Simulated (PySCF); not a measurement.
# Fm⁶⁶⁺: ionisation energy

Fm⁶⁶⁺ [Ar] 3d10 4s2 4p4 (3P) → Fm⁶⁷⁺ [Ar] 3d10 4s2 4p3 (4S), as a difference of total energies. Calculation: PySCF 2.14, in an even-tempered Gaussian basis (17 s from 11 bohr⁻², ratio 2.5; 11 p from 14 bohr⁻², ratio 2.5; 7 d from 25 bohr⁻², ratio 2.5; 4 f from 69 bohr⁻², ratio 2.7; 4 g from 100 bohr⁻², ratio 2.7); the non-relativistic Hamiltonian (point nucleus). Correlated levels: outer shells: [Ne] frozen; virtual orbitals above 40 to 60 times the deepest correlated orbital energy dropped. The calculations carry no spin-orbit coupling.

```json
{"method": "UHF", "ionisation energy (eV)": "4618.6"}
{"method": "LDA", "ionisation energy (eV)": "4623.9"}
{"method": "PBE", "ionisation energy (eV)": "4623.1"}
{"method": "PBE0", "ionisation energy (eV)": "4622.5"}
{"method": "r2SCAN", "ionisation energy (eV)": "4621.6"}
{"method": "TPSS", "ionisation energy (eV)": "4622.3"}
{"method": "MN15", "ionisation energy (eV)": "4633.8"}
{"method": "MP2 (outer shells)", "ionisation energy (eV)": "4620.1"}
{"method": "SCS-MP2 (outer shells)", "ionisation energy (eV)": "4620.0"}
```

Spin-orbit coupling is strong in these open shells (close to jj coupling). The scalar numbers leave it out and a first-order estimate fails, so it can dominate the gap to the real levels.

The gap to the reference is mostly relativistic.

For comparison: 4760 ± 40 eV (theoretical estimate listed by NIST; NIST Atomic Spectra Database, ionization energies).
